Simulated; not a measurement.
Reactions of C2H7OSb, SMILES `[CH3][SbH][CH2]O`.

Isolated molecules relaxed with PBE0-D4/def2-TZVP; ΔE leaves out vibrations. CCSD(T)/CBS adds triple-zeta CCSD(T) − MP2 to the extrapolated MP2 energy (def2 sets, frozen cores). This one scheme is used for every species. Elements past krypton have def2 core potentials. For Sb outer-core shells are correlated without core-valence functions, which leaves a few kJ/mol of doubt a bond. One conformer a species, not always the lowest.

Order these by ΔE at CCSD(T)/CBS, lowest first. (An estimate is asked.)
A. `[CH3][SbH][CH2]O` + `CBO` → `[CH3][SbH][CH3]` + `OBCO`
B. `[CH3][SbH][CH2]O` + `CCO` → `CC[O][SbH][CH3]` + CH₃OH
C. `[CH3][SbH][CH2]O` + `CC(=O)O[SiH3]` → `[CH3][SbH][C](C)=O` + `OCO[SiH3]`
D. `[CH3][SbH][CH2]O` + `C1N[SiH2]O1` → `OCN1CO[SiH2]1` + `[CH3][SbH2]`
E. `[CH3][SbH][CH2]O` + `OB[SiH3]` → `OCOB[SiH3]` + `[CH3][SbH2]`
F. `[CH3][SbH][CH2]O` + H₂ → `[CH3][SbH][CH3]` + H₂O

F (-31.6 kcal/mol), B (-10.0 kcal/mol), A (-1.8 kcal/mol), D (+0.5 kcal/mol), E (+4.7 kcal/mol), C (+14.3 kcal/mol).

Largest T1 diagnostic: 0.015, for `[CH3][SbH][C](C)=O`.

Wall-clock times of runs on species here: PBE0-D4/def2-TZVP vibrational analysis (13 runs), 0.15 s to 2.4 min each. They ran on 2 to 4 threads of Arm Neoverse V1 or Arm Neoverse V2 (where recorded). Some shared hosts; development build.
